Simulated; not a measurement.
A structure relaxed at PBE-D4/def2-SVP, charge 0, doublet:

Cartesian coordinates in Å:
```
Ru -0.2183 -0.0375 -0.8643
C -0.1547 1.3807 0.9140
C 1.1912 1.2485 0.4399
C 1.5667 -0.1306 0.5440
C 0.4588 -0.8528 1.1286
C -0.6028 0.0792 1.3568
H -0.7294 2.3126 0.9726
H 1.8123 2.0561 0.0326
H 2.5391 -0.5569 0.2701
H 0.4411 -1.9224 1.3693
H -1.5777 -0.1501 1.8033
C -1.9395 0.2239 -1.5369
O -3.0432 0.3729 -1.8873
C 0.0438 -1.5247 -1.9608
O 0.2125 -2.4989 -2.5819
```

**Question.** Give its formula, name or SMILES and point group.

**Answer.** RuCp(CO)2 (C7H5O2Ru). Point group Cs (tolerance 0.1 Å).

**Question.** Summarise the bond lengths by kind (pairs closer than 1.2 times the sum of covalent radii, bridged metal pairs left out).

**Answer.** 7 × C–Ru 1.87 to 2.31 Å; 5 × C–C 1.43 to 1.45 Å; 2 × C–O 1.17 Å; 5 × C–H 1.10 Å. The metal has 7 neighbours: C 2.28 Å, C 2.31 Å, C 2.28 Å, C 2.26 Å, C 2.26 Å, C 1.87 Å, C 1.87 Å.

In the def2 sets Ru takes a core potential; there is no spin–orbit coupling. The relaxation made no stability test and no search for a lower SCF solution.

The PBE-D4/def2-SVP relaxation behind this (15 atoms in its input) needed 42 s (wall time) on 4 threads of Arm Neoverse V2. Command: `dft run in.yaml --threads 4 --pin off --events-out ev --progress --plain --max-ram 6963MiB`. The host was shared, and the program was a development build.
